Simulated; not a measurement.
Species: As15In15H36 rod of 6 cages, charge 0, multiplicity 1, gas phase. Level: PBE-D3(BJ)/def2-SVP. def2 core potentials replace the inner electrons of In. 1 Ha = 27.2114 eV.

| state (all at the geometry of the parent) | total energy (Ha) |
|---|---|
| parent, N electrons | -36403.33030 |
| N − 1 electrons | -36403.09943 |
| N + 1 electrons | -36403.40874 |

The Kohn–Sham HOMO–LUMO gap of the parent is 1.52 eV, and the atom farthest from the centroid lies 10.1 Å from it.

Question: Work out the vertical ionisation energy, the vertical electron affinity and the fundamental gap. Read what the fundamental gap exceeds the Kohn–Sham gap by as a charging energy e²/C, and give C and the radius of a conducting sphere of that capacitance.

Answer: IE = E(N − 1) − E(N) = 0.23087 Ha = 6.28 eV. EA = E(N) − E(N + 1) = 0.07844 Ha = 2.13 eV. Both are measured against an electron at rest far away. Fundamental gap IE − EA = 4.15 eV. The basis has no diffuse functions, which puts the anion too high, so the affinity is too small and the gap too large. Charging energy U = 4.15 − 1.52 = 2.63 eV. C = e²/U = 0.1602 aF·eV / 2.63 eV = 0.061 aF. A sphere has C = 4πε₀R, so R = 14.40 eV·Å / U = 5.5 Å, against 10.1 Å to the farthest nucleus. The reading is a model: it holds as far as a semilocal functional adds the electron as a classical charge, and a dielectric around the species lowers U.
